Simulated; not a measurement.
Species: Md2+. Configuration: [Rn] 5f13. Calculated with a radial shooting solver on a logarithmic mesh with Libxc functionals: Dirac Kohn-Sham, revPBE, spin-unpolarised, spherical densities, point nucleus; open shells fill j = l - 1/2 first.

Radial electron density D(r) = 4 pi r^2 rho(r):

```
   r/bohr * D(r) (the largest magnitude, 200, reaches the edge; | marks zero)
 0.001034 |          *
 0.001194 |            *
 0.001391 |               *
 0.001606 |                 *
  0.00187 |                    *
 0.002159 |                       *
 0.002513 |                           *
 0.002903 |                              *
 0.003352 |                                  *
 0.003903 |                                     *
 0.004507 |                                        *
 0.005247 |                                           *
  0.00606 |                                            *
 0.006998 |                                             *
 0.008147 |                                             *
 0.009409 |                                           *
  0.01095 |                                          *
  0.01265 |                                        *
  0.01461 |                                       *
  0.01701 |                                       *
  0.01964 |                                        *
  0.02287 |                                            *
  0.02641 |                                                *
  0.03074 |                                                    *
  0.03551 |                                                      *
    0.041 |                                                     *
  0.04774 |                                                  *
  0.05513 |                                              *
  0.06418 |                                            *
  0.07412 |                                              *
   0.0856 |                                                  *
  0.09965 |                                                     *
   0.1151 |                                                    *
    0.134 |                                             *
   0.1547 |                                      *
   0.1801 |                                   *
    0.208 |                                     *
   0.2402 |                                        *
   0.2797 |                                      *
    0.323 |                               *
    0.376 |                     *
   0.4343 |                *
   0.5015 |              *
   0.5839 |              *
   0.6743 |             *
    0.785 |          *
   0.9066 |        *
    1.047 |      *
    1.219 |    *
    1.408 |   *
    1.639 | *
    1.893 | *
    2.203 |*
    2.544 *
    2.939 *
    3.421 *
    3.951 *
    4.599 *
    5.312 *
```

D(r) has 4 maxima, at r = 0.00723, 0.0367, 0.104, 0.250 bohr, and minima at 0.0157, 0.0642, 0.180 bohr, inside which lie 2.13, 10.74, 30.21 electrons.

The calculation behind this took 0.3 s of wall time on one thread of Arm Neoverse N1. The host was shared with other jobs.
